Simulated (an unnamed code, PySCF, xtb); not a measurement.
Energy difference R1 → P1, each structure at its B3LYP-D3(BJ)/def2-TZVP stationary point, reached from a drawn start; harmonic modes at that level show minima.
R1, BH7O2Sn (SMILES B[O][SnH3].O) (charge 0, multiplicity 1):
```xyz
11

O      0.67539     0.20090     0.12399
Sn    -1.29570     0.12688     0.59849
H     -1.61667    -1.48518     1.02106
H     -2.11790     0.72203    -0.76576
H     -1.40329     1.19708     1.93162
B      1.63189     0.90831     0.74173
H      1.37815     1.60481     1.68956
H      2.75309     0.83044     0.32157
O     -0.22941    -1.62481    -1.70619
H      0.49142    -1.10040    -1.32017
H     -0.26699    -1.38015    -2.63599
```
P1, BH7O2Sn (SMILES BO.[OH][SnH3]) (charge 0, multiplicity 1, Z-matrix in Å and degrees):
```
O
H 1 0.9621
Sn 1 2.0070 2 114.34
H 3 1.6978 1 102.62 2 -162.94
H 3 1.7063 4 114.38 1 115.98
H 3 1.7113 4 113.73 5 130.41
H 1 1.7448 2 115.33 3 144.68
O 7 0.9833 1 171.37 2 -133.23
B 8 1.3383 7 113.48 1 -0.66
H 9 1.1954 8 118.58 7 180.00
H 9 1.2055 10 120.79 8 -180.00
```

P less R. No zero-point or thermal terms; no spin–orbit coupling. One arrangement of each flexible species, with no search for the lowest. No counterpoise correction.

Correlated levels freeze the cores. In cc and def2 sets filled d and f shells under p-block atoms count as core.

The values were computed with the unnamed code with Gaussian orbitals; PySCF for the D3/D4 terms; xtb for the GFN methods. Each number belongs to the level named beside it. Elements past Kr take the def2 small-core potentials, without spin–orbit coupling.

```csv
level,reaction energy (kJ/mol)
GFN1-xTB,-0.5
HF/def2-QZVPPD,0.5
r2SCAN-D3(BJ)/def2-TZVPPD,-1.7
B3LYP/def2-TZVPPD,-4.4
CAM-B3LYP/def2-TZVPPD,-4.1
wB97X-V/def2-TZVPPD,-1.2
B2PLYP-D4/def2-TZVPPD,-1.5
CCSD(T)/def2-SVPD,1.8
CCSD(T)/def2-TZVPPD,[?]
```

Q: What belongs in the gaps?

A: 
- CCSD(T)/def2-TZVPPD, reaction energy (kJ/mol): 1.0
